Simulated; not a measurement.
Task: These are the eigenvalues of the occupied orbitals of an atom or ion with whole-number occupations (hartree). All-electron calculation, scalar-relativistic Kohn-Sham, SCAN, spin-polarised, spherical densities, finite nucleus; meta-GGA in the generalised Kohn-Sham scheme; Fermi nuclear charge, rms radius of each element as measured or else 0.836 A^(1/3) + 0.57 fm. Program: a radial shooting solver on a logarithmic mesh with Libxc functionals.

1s up: -5011.937
1s down: -5011.521
2s up: -1169.096
2s down: -1168.813
2p up: -1005.924
2p down: -1005.490
3s up: -465.4008
3s down: -463.9479
3p up: -418.4710
3p down: -417.0428

Which element is it, and in what charge state? The configuration may be excited. Open shells, if any, are filled with parallel spins first.

Result: Z = 96, curium, charge +80: Cm80+ in [Ne] 3s2 3p4. The list shows which subshells hold electrons but not how many an open one holds; the 1s level, -5011.9 hartree, gives Z - s = 100.1 by -(Z - s)^2/2, which with screening and relativity narrows Z to a few neighbours, and the depths of the outer levels then fix element, charge and occupations together.

Run time: the calculation behind this took 0.11 s of wall time on one thread (processor not recorded).
